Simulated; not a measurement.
Reactions of `N[Si](O)(F)Cl`.

Program: an electronic-structure code. Geometries: PBE0-D4/def2-TZVP. ΔE: electronic, gas phase. CBS: MP2 limit from def2 TZ/QZ plus the TZ coupled-cluster correction, frozen cores. This one scheme is used for every species. Functionals use def2-TZVPP. For Br, Ga, Ge outer-core shells are correlated without core-valence functions, which leaves a few kJ/mol of doubt a bond. Scalar relativity is left out up to krypton. Each species was taken in one conformer, which may not be the lowest.

```
                                                                                 reaction  CCSD/CBS(def2) (kJ/mol)  PBE0-D4 (kJ/mol)  CCSD(T)/CBS(def2) (kJ/mol)
                          `N[Si](O)(F)Cl` + `C[SiH](N)S` → `C[Si](N)(O)Cl` + `N[SiH](F)S`                       -7                -9                          -8
                    `N[Si](O)(F)Cl` + `NC1N=C1[SiH3]` → `N[Si](N)(F)Cl` + `OC1N=C1[SiH3]`                       47                42                          47
                                        `N[Si](O)(F)Cl` + ethane → `CC[Si](N)(O)Cl` + H–F                      153               143                         149
    `N[Si](O)(F)Cl` + `[CH3][GeH]([NH2])[NH2]` → `N[Si](N)(O)Cl` + `[CH3][GeH]([NH2])[F]`                        8                 2                           8
                                `N[Si](O)(F)Cl` + `CO[SiH3]` → `CO[Si](N)(F)Cl` + silanol                       -1                 0                          -1
                    `N[Si](O)(F)Cl` + `F[Si](F)(F)Br` → `N[Si](F)(Cl)Br` + `O[Si](F)(F)F`                       -9                -8                          -8
`N[Si](O)(F)Cl` + `[SiH3]O[SiH](Br)O[SiH3]` → `N[Si](O)(F)Br` + `[SiH3]O[SiH](Cl)O[SiH3]`                        4                 3                           4
              `N[Si](O)(F)Cl` + `[NH2][GaH][NH2]` → `N[SiH](O)Cl` + `[NH2][Ga]([NH2])[F]`                       71                67                          70
                                            `N[Si](O)(F)Cl` + H₂O → `O[Si](O)(F)Cl` + NH₃                      -39               -37                         -39
                                          `N[Si](O)(F)Cl` + `BS` → `B[Si](O)(F)Cl` + `NS`                      299               293                         301
```

Largest T1 diagnostic: 0.015, for `BS`.

Wall-clock times of runs on species here (2 to 14 atoms): PBE0-D4/def2-TZVPP single point (31 runs), 0.15 to 9.5 s each on 2 to 4 threads, plus one NVIDIA H100 GPU for 2 of the runs; PBE0-D4/def2-TZVP relaxation (31 runs), 0.76 s to 3.1 min each on 2 to 4 threads, plus one NVIDIA H100 GPU for 4 of the runs; CCSD(T)/def2-TZVPP single point (31 runs), 0.25 s to 4.6 min each on 2 to 4 threads, plus one NVIDIA H100 GPU for 5 of the runs; PBE0-D4/def2-TZVP vibrational analysis (25 runs), 0.8 s to 3.2 min each on 2 to 4 threads, plus one NVIDIA H100 GPU for one of the runs. They ran on various AMD EPYC, Arm Neoverse and Intel Xeon processors (where recorded). Some hosts and some GPUs were shared, and the program was a development build.
